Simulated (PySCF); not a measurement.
## Ionisation energy (adiabatic, 0 K with zero-point energy, eV)

Energies: ωB97X-D3(BJ)/ma-def2-TZVP (PySCF, density fitting, integration grid level 2) on PBE0-D3(BJ)/def2-SVP structures. The prefix ma- adds one diffuse s and one diffuse p function on all atoms but H. Zero-point energies come from unscaled PBE0-D3(BJ)/def2-SVP harmonic frequencies.

```tsv
molecule	value
trans-1,3-pentadiene, C=C/C=C/C (C5H8)	8.30
2-methylallylamine, C=C(C)CN (C4H9N)	8.63
CC1(C)C=C1 (C5H8)	8.85
CSSC(F)(F)F (C2H3F3S2)	9.14
3-bromo-1-methyl-1H-1,2,4-triazole, Cn1cnc(Br)n1 (C3H4BrN3)	9.21
methyl vinyl ketone, C=CC(C)=O (C4H6O)	9.51
NC=O (CH3NO)	10.12
dibromine, BrBr (Br2)	10.71
aluminum chloride, [Cl][Al]([Cl])[Cl] (AlCl3)	11.53
```

Gas phase, one low conformer a species, no spin-orbit coupling; the best conformer of a species may have been missed, which can turn small differences round.

Notes. aluminum chloride: Cl1 and Cl4 are equivalent in the parent, but the relaxed radical cation is symmetry-broken (D3h to C2v), as a Jahn-Teller-type distortion or an artefact of the method; its spin populations, distances and adiabatic value belong to that structure.

Run times: 9 timed runs behind this (inputs of 2 to 14 atoms) took 42 s to 25 min of wall time each (median 11 min), on one thread of various AMD EPYC, Arm Neoverse and Intel Xeon processors. The hosts were shared with other jobs.
